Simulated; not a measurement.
Species: the rhenium ion Re4+. Configuration: [Kr] 4d10 4f14 5s2 5p5.75 5d3 6s0.25 (fractional occupations, a model configuration).

All-electron calculation, Dirac Kohn-Sham, LDA (Slater exchange, Perdew-Wang correlation), spin-unpolarised, spherical densities, point nucleus; open shells are shared between the two j in proportion to 2j + 1. Program: a radial shooting solver on a logarithmic mesh with Libxc functionals.

Energy parts (hartree):
| part | energy |
|---|---|
| total | -16704.2082 |
| kinetic | 18890.5461 |
| electron-nucleus | -41682.1739 |
| Hartree | 6409.0933 |
| exchange-correlation | -321.6737 |

Orbitals (lengths in bohr, moments of r in powers of bohr):
\begin{tabular}{lrrrrrr}
orbital & occ. & eigenvalue (hartree) & <r> & <r^2> & <1/r> & small-component weight \\ \hline
1s1/2 & 2 & -2629.445 & 0.01804 & 0.0004483 & 88.74 & 8.02e-02 \\
2s1/2 & 2 & -457.0505 & 0.07562 & 0.006824 & 21.63 & 1.82e-02 \\
2p1/2 & 2 & -437.5081 & 0.06248 & 0.004862 & 21.60 & 1.83e-02 \\
2p3/2 & 4 & -384.6515 & 0.07056 & 0.006060 & 18.04 & 1.65e-02 \\
3s1/2 & 2 & -107.1102 & 0.1971 & 0.04454 & 7.938 & 6.01e-03 \\
3p1/2 & 2 & -98.37630 & 0.1871 & 0.04080 & 7.855 & 5.96e-03 \\
3p3/2 & 4 & -86.90005 & 0.2020 & 0.04736 & 6.932 & 5.43e-03 \\
3d3/2 & 4 & -72.19549 & 0.1765 & 0.03661 & 6.829 & 5.32e-03 \\
3d5/2 & 6 & -69.70240 & 0.1811 & 0.03841 & 6.613 & 5.17e-03 \\
4s1/2 & 2 & -23.68556 & 0.4407 & 0.2195 & 3.344 & 2.00e-03 \\
4p1/2 & 2 & -20.04392 & 0.4451 & 0.2258 & 3.235 & 1.91e-03 \\
4p3/2 & 4 & -17.35770 & 0.4788 & 0.2609 & 2.911 & 1.70e-03 \\
4d3/2 & 4 & -11.37095 & 0.4935 & 0.2824 & 2.700 & 1.50e-03 \\
4d5/2 & 6 & -10.87457 & 0.5050 & 0.2955 & 2.623 & 1.45e-03 \\
4f5/2 & 6 & -3.32592 & 0.5733 & 0.4070 & 2.186 & 1.06e-03 \\
4f7/2 & 8 & -3.23308 & 0.5818 & 0.4195 & 2.154 & 1.03e-03 \\
5s1/2 & 2 & -4.82015 & 1.027 & 1.182 & 1.321 & 4.69e-04 \\
5p1/2 & 1.91667 & -3.69887 & 1.117 & 1.407 & 1.199 & 3.95e-04 \\
5p3/2 & 3.83333 & -3.27293 & 1.209 & 1.647 & 1.089 & 3.42e-04 \\
5d3/2 & 1.2 & -1.76180 & 1.563 & 2.799 & 0.8239 & 2.02e-04 \\
5d5/2 & 1.8 & -1.71484 & 1.601 & 2.933 & 0.8022 & 1.93e-04 \\
6s1/2 & 0.25 & -1.48818 & 2.359 & 6.186 & 0.5484 & 1.06e-04 \\
6p1/2 & 0 & -1.19807 & 2.659 & 7.877 & 0.4853 & 8.64e-05 \\
6p3/2 & 0 & -1.11932 & 2.822 & 8.867 & 0.4558 & 7.93e-05 \\
7s1/2 & 0 & -0.70030 & 4.476 & 22.27 & 0.2930 & 4.12e-05 \\
\end{tabular}

The highest occupied level is 6s1/2 at -40.495 eV. The density falls to 0.001 e/bohr^3 at r = 3.30 bohr.

The run behind this took 0.21 s of wall time on one thread (processor not recorded).
